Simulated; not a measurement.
C$_{5}$H$_{12}$OZn, singlet: at the end structure of a reaction step.

Input (in.yaml):

```yaml
crystal:
  periodic: [false, false, false]
  atoms:
    - {symbol: Zn, position_ang: [-1.161905, 0.689541, -1.412249]}
    - {symbol: C, position_ang: [0.025447, -1.304533, 0.563102]}
    - {symbol: C, position_ang: [-2.524415, 0.516573, -2.754727]}
    - {symbol: O, position_ang: [0.106998, 0.989480, -0.201329]}
    - {symbol: C, position_ang: [0.687255, 0.065008, 0.685205]}
    - {symbol: C, position_ang: [0.509919, 0.599227, 2.102787]}
    - {symbol: C, position_ang: [2.171335, -0.047527, 0.351086]}
    - {symbol: H, position_ang: [-1.043524, -1.231413, 0.791029]}
    - {symbol: H, position_ang: [0.145245, -1.695684, -0.453622]}
    - {symbol: H, position_ang: [0.461931, -2.034041, 1.250334]}
    - {symbol: H, position_ang: [-2.148950, 0.832907, -3.729936]}
    - {symbol: H, position_ang: [-3.393141, 1.128953, -2.504961]}
    - {symbol: H, position_ang: [-2.849662, -0.522793, -2.833954]}
    - {symbol: H, position_ang: [0.983200, -0.053441, 2.841254]}
    - {symbol: H, position_ang: [-0.552775, 0.682802, 2.343295]}
    - {symbol: H, position_ang: [0.954457, 1.593293, 2.180089]}
    - {symbol: H, position_ang: [2.690284, -0.717013, 1.042394]}
    - {symbol: H, position_ang: [2.301347, -0.429751, -0.664596]}
    - {symbol: H, position_ang: [2.636954, 0.938412, 0.404799]}
basis:
  gaussian: {orbitals: def2-TZVPP}
hamiltonian: {xc: {name: CAM-B3LYP}, dispersion: d4}
```

Launched with

```bash
dft run in.yaml --threads 5 --pin off --events-out ev --progress --plain --max-ram 66560MiB --backend cuda --devices 0, --max-vram 37GiB
```

The run's output:

```
Functional definition: CAM-B3LYP
  name "CAM-B3LYP"
  cite "Yanai, Tew & Handy, Chem. Phys. Lett. 393, 51 (2004) doi:10.1016/j.cplett.2004.06.011"
  cite "Iikura, Tsuneda, Yanai & Hirao, J. Chem. Phys. 115, 3540 (2001) doi:10.1063/1.1383587"
  cite "Becke, Phys. Rev. A 38, 3098 (1988) doi:10.1103/PhysRevA.38.3098"
  cite "Lee, Yang & Parr, Phys. Rev. B 37, 785 (1988) doi:10.1103/PhysRevB.37.785"
  cite "Vosko, Wilk & Nusair, Can. J. Phys. 58, 1200 (1980) doi:10.1139/p80-159"
  parameter alpha = 0.19
  parameter beta = 0.46
  parameter omega = 0.33/bohr
  parameter ac = 0.81
  # Exact exchange under (alpha + beta erf(omega r))/r, Becke's under what is left of 1/r.
  exchange = (1 - alpha - beta)*b88_x + beta*b88_x_sr(omega) + alpha*exact_x + beta*exact_x_lr(omega)
  correlation = (1 - ac)*vwn5_c + ac*lyp_c
2305 factors; their error is unknown
546 factors; integrals over basis functions are off by at most 1.4e-5 eV
mean field evaluation 1: about -55834.4675 eV, gradient 9.3e1 eV
mean field evaluation 2: about -55824.0831 eV, gradient 1.3e2 eV
mean field evaluation 4: about -55850.6807 eV, gradient 4.2e0 eV
mean field evaluation 8: about -55850.7186 eV, gradient 2.4e-1 eV
mean field evaluation 16: about -55850.7470 eV, gradient 2.6e-4 eV
mean field -55850.74696333 eV, -2052.4770939064 hartree, gradient 2.1e-5 eV, S^2 0.000000; 0 other end points of the search recorded, 0 dependent functions left out
reference -55850.74714453 eV, -2052.4771005653 hartree; 40, 40 occupied and 378, 378 virtual orbitals, 2305 factors
Total energy: -55851.10186004 eV, -2052.4901361201 hartree
```

The run took 8 s on 5 CPU threads of an AMD EPYC 7R13 and a share of one NVIDIA H100 (shared host), with 0.97 GiB of host memory at its peak.
